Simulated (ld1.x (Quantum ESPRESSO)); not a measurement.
# Al (Z = 13): PAW pseudisation with LDA (PZ), scalar-relativistic reference atom.

```json
{"Element": "Al (Z = 13)", "Generator": "ld1.x (Quantum ESPRESSO) 7.5", "Type": "PAW", "Functional": "LDA (PZ)", "Relativity": "scalar-relativistic", "Frozen core": "[He]", "Valence charge": "11", "Reference configuration": "2s2 2p6 3s1.5 3p1.5", "Partial waves": "2s (bound): rcut 1.15, rcutus 1.20 bohr; 3s (bound): rcut 1.15, rcutus 1.20 bohr; 2p (bound): rcut 1.00, rcutus 1.15 bohr; 3p (bound): rcut 1.00, rcutus 1.15 bohr; 3d channel at -0.1 Ry: rcut 0.90, rcutus 1.10 bohr", "Local potential": "all-electron potential smoothed inside 0.90 bohr (lloc = -1)", "Core correction": "Bessel-smoothed model core, default radius (core density twice the valence density)", "Augmentation charge": "GAUSS, radius 0.75 bohr"}
```

(1) Is the overlap operator S = 1 + Σ q|β⟩⟨β| positive definite (Bessel basis up to 400 Ry)?

(2) Tests: 2s2 2p6 3s2 3p1; 2s2 2p6 3s2 3p0; 2s2 2p6 3s1 3p0; 2s1 2p6 3s2 3p1; 2s2 2p6 3s2 3p1.3; 2s2 2p6 3s2 3p0.5; 2s2 2p6 3s0 3p3. Which has the largest error in its energy relative to the reference configuration, and how large is it?

## Answers

(1) No: its lowest eigenvalue is -0.255, in the s channel, so the generalised eigenproblem breaks down once the basis is large enough.

(2) 2s1 2p6 3s2 3p1, with +5.7 meV (all-electron minus pseudo) on +117.49 eV.

The ghost test of this file was not conclusive. Its overlap operator is not positive definite in a basis up to 400 Ry (lowest eigenvalue s -0.25), so the file is unfit for use: the generalised eigenproblem breaks down once the basis is large enough, and its test numbers describe a broken file.

The calculation behind this took 2.7 s on one thread (processor not recorded).
